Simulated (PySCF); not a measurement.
Some cells of this table were withheld.

```
no.               species (SMILES)  atoms  electrons  dipole moment (D)  HOMO energy (eV)  LUMO energy (eV)  smallest rotational constant (GHz)
  1  F[C@@H]1SCS[SiH2][C@@H]1C1CC1     21        102               2.21             -6.61                 ?                               0.509
  2                   C=CF (C2H3F)      6         24                  ?             -7.76              0.36                               9.208
  3      C=C[Si@H](N)C[SiH2][SiH3]     20         80                  ?             -7.32             -0.39                               0.605
  4                   CSc1nnsc1C=O     13         82               2.94             -7.13                 ?                               0.646
  5              C[S@](=O)c1ccccc1     17         74               3.76             -6.74                 ?                               0.835
  6            CS[Si@@H](Cl)CC1CC1     19         88               0.89             -6.98                 ?                               0.522
```

Levels: PBE0/pcSseg-1 for dipole moment, HOMO energy and LUMO energy; GFN2-xTB for smallest rotational constant. Geometries: GFN2-xTB. Each SMILES stands for a single optimised conformer of the isolated species, non-relativistic unless stated. Electronic properties by PySCF.

Dipoles, sizes and rotational constants follow the conformer. The torsions of the flexible species, by atom-mapped SMILES:
- `[CH2:1]=[CH:2][Si@H:3]([NH2:4])[CH2:5][SiH2:6][SiH3:7]`: C1–C2–Si3–N4 -162°, C2–Si3–C5–Si6 177°, Si3–C5–Si6–Si7 61°, H–N4–Si3–C2 -168°, H–N4–Si3–C2 54°
- `[CH3:1][S:2][c:3]1[n:4][n:5][s:6][c:7]1[CH:8]=[O:9]`: C1–S2–C3–N4 0°, S6–C7–C8–O9 0°
- `[CH3:1][S@:2](=[O:3])[c:4]1[cH:5][cH:6][cH:7][cH:8][cH:9]1`: C1–S2–C4–C5 -81°
- `[CH3:1][S:2][Si@@H:3]([Cl:4])[CH2:5][CH:6]1[CH2:7][CH2:8]1`: C1–S2–Si3–Cl4 47°, S2–Si3–C5–C6 -176°, Si3–C5–C6–C7 -154°

The conformers of `F[C@@H]1SCS[SiH2][C@@H]1C1CC1` aren't listed.

Problem. Row 1: the LUMO energy?

Solution. 0.17 eV.

Problem. What is the dipole moment in row 2?

Solution. 1.43 D.

Problem. Row 3: the dipole moment?

Solution. 0.82 D.

Problem. Row 4: the LUMO energy?

Solution. -2.94 eV.

Problem. What is the LUMO energy in row 5?

Solution. -0.79 eV.

Problem. What is the LUMO energy in row 6?

Solution. 0.21 eV.

Problem. In the completed table, which rows hold the lowest and the highest HOMO energy, and what is the mean?

Solution. Row 2 the lowest (-7.76 eV), row 1 the highest (-6.61 eV); the mean over the 6 rows is -7.09 eV.

Problem. In the completed table, which rows hold the lowest and the highest LUMO energy, and what is the mean?

Solution. Row 4 the lowest (-2.94 eV), row 2 the highest (0.36 eV); the mean over the 6 rows is -0.56 eV.

Problem. What is the HOMO–LUMO gap, row by row?

Solution. row 1: 6.78, row 2: 8.12, row 3: 6.93, row 4: 4.19, row 5: 5.95, row 6: 7.19 eV.

Timing: 6 timed runs behind this (PBE0/pcSseg-1 NMR shielding; inputs of 6 to 21 atoms) took 2.1 s to 2.1 min of wall time each (median 45 s), on one thread of various Arm Neoverse and Intel Xeon processors (where recorded). Some hosts were shared, so the times are rough.
